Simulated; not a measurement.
Coherent X-ray form factor from a spherical all-electron density. Calculated with a radial shooting solver on a logarithmic mesh with Libxc functionals: scalar-relativistic Kohn-Sham, PBE, spin-polarised, spherical densities, finite nucleus; Fermi nuclear charge, rms radius of each element as measured or else 0.836 A^(1/3) + 0.57 fm.

| sin(theta)/lambda (1/angstrom) | f0 (electrons) |
|---|---|
| 0.05 | 81.710 |
| 0.1 | 80.853 |
| 0.15 | 79.468 |
| 0.2 | 77.617 |
| 0.25 | 75.376 |
| 0.3 | 72.834 |
| 0.4 | 67.202 |
| 0.5 | 61.378 |
| 0.6 | 55.844 |
| 0.8 | 46.540 |
| 1 | 39.622 |
| 1.25 | 33.222 |
| 1.5 | 28.187 |
| 2 | 20.576 |

The species is in the configuration that NIST lists as its ground one. Which atom or ion scatters so?

Answer. The mendelevium ion Md19+, [Hg] 5f2. Extrapolating in s^2 from the first two rows gives f0(0) = 82.0, near the electron count 82; among species with that count, the fall with angle is slower the higher Z, and the table is that of Z = 101; from so few rows the species is fixed only to a neighbour or two.

Run time: the run behind this needed 0.4 s (wall time) on one thread (processor not recorded).
